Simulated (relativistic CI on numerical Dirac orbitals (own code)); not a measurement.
Method of calculation: Dirac-Coulomb-Breit CI, separate exchange-only KLI orbitals for each configuration, a model potential for QED, unscaled Slater integrals (own radial code, finite nucleus).

The strongest absorption lines from the ground level of an ion, among the configurations computed and to levels below about 5200 eV (vacuum wavelength in Å, gf): 3.3660 (0.036), 3.4943 (0.07), 4.6657 (0.068), 5.1368 (0.24), 18.188 (1.5), 72.446 (0.17).

Which ion is it?
A. Fm LXXIV
B. Sg LXXVIII
C. Cn LXXXIV
D. Fm LXXII

D. Fm LXXII has 29 electrons and the ground level 3d10.4s 2S_1/2; the strongest line goes to 3d10.4p 2P°_3/2. The pattern of lines fixes the number of electrons, and along that sequence the line energies rise steadily with the charge (about as its square where n changes within one kind of shell, about linearly where n is kept but much faster in heavy ions where fine structure, which grows about as Z⁴, sets the gap, and irregularly where shells cross), which fixes Z. Configurations outside the model, such as inner-shell arrays, can give stronger lines. At this charge energies of transitions that change n are usually good to better than 1 %, and those within a shell (Δn = 0) to a few per cent.

LS names give the leading component of a level, which can be under half, so a name can repeat, a term be missing and a line seem to break the LS rules.

The calculation behind this needed 1.2 s of wall time on one thread (processor not recorded).
